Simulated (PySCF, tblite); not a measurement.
Isomers of C3H5NSSi, one GFN2-xTB conformer each. Single-point energies are computed at PBE0/pcSseg-1 (PySCF, gas phase, no added dispersion term), electronic only.

```csv
SMILES,GFN2-xTB relative energy (kcal/mol)
[H]/N=C\C1=C[SiH2]S1,6.4
C=NC1=C[SiH2]S1,0.0
```

Conformers: `[H]/[N:1]=[CH:2]\[C:3]1=[CH:4][SiH2:5][S:6]1` with N1–C2–C3–C4 180°; `[CH2:1]=[N:2][C:3]1=[CH:4][SiH2:5][S:6]1` with C1–N2–C3–C4 180°.

Problem. What does PBE0/pcSseg-1 give for the same structures?

Solution. 
| SMILES | PBE0/pcSseg-1 E (Eh) | PBE0/pcSseg-1 (kcal/mol) | GFN2-xTB (kcal/mol) | point group |
| --- | --- | --- | --- | --- |
| [H]/N=C\C1=C[SiH2]S1 | -859.21205 | 0.0 | 6.4 | Cs |
| C=NC1=C[SiH2]S1 | -859.20715 | 3.1 | 0.0 | Cs |

GFN2-xTB puts C=NC1=C[SiH2]S1 lowest instead. As drawn, the lower has an N–H bond, which the higher lacks.

Problem. Which frontier levels, dipoles and rotational constants go with these structures?

Solution. 
| SMILES | HOMO (eV, PBE0/pcSseg-1) | LUMO (eV) | dipole (D) | A, B, C (MHz) |
| --- | --- | --- | --- | --- |
| [H]/N=C\C1=C[SiH2]S1 | -6.69 | -1.94 | 3.86 | 5667, 1680, 1317 |
| C=NC1=C[SiH2]S1 | -6.45 | -1.90 | 0.62 | 5637, 1768, 1368 |

Problem. What happens when harmonic zero-point energies from GFN2-xTB frequencies are added?

Solution. 
| SMILES | ZPE (kcal/mol) | electronic (kcal/mol) | with ZPE (kcal/mol) |
| --- | --- | --- | --- |
| [H]/N=C\C1=C[SiH2]S1 | 43.6 | 0.0 | 0.0 |
| C=NC1=C[SiH2]S1 | 43.0 | 3.1 | 2.5 |

The zero-point energies span 0.6 kcal/mol. The order is unchanged.

Wall-clock times with 11 atoms in the input: PBE0/pcSseg-1 NMR shielding in PySCF (2 runs), 30 s each. They ran on one thread of Arm Neoverse N1. The hosts were shared with other jobs.
